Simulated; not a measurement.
Molecule: CsCl, charge 0, multiplicity 1. 
Structure (B3LYP-D3(BJ)/def2-TZVP minimum search):
```
Cl
Cs 1 2.9596
```
Charge 0, spin multiplicity 1.

Basis-set convergence of Hartree-Fock and CCSD(T) correlation energies (hartree) with the program. Cores are frozen in the correlated levels unless marked. No spin-orbit coupling. Frozen are the shells of the preceding noble gas and the d and f shells that filled before the atom's block. The outer core of K, Ca and their heavier congeners is not correlated, a term that matters for these elements. Past Kr the def2 sets carry scalar-relativistic core potentials.

```csv
basis,functions,E(HF),"E(corr, CCSD(T))"
def2-SVPD,54,-479.30653,-0.17069
def2-TZVPPD,90,-479.45530,-0.22685
def2-QZVPPD,141,-479.46839,-0.24842
```

Extrapolating the two largest sets (X = 3 and 4) as X^-3: E(corr) = (64·(-0.24842) - 27·(-0.22685))/37 = -0.2642 Eh, an estimate of the basis-set limit. The largest set recovers 94.0 % of it, the smallest 64.6 %.
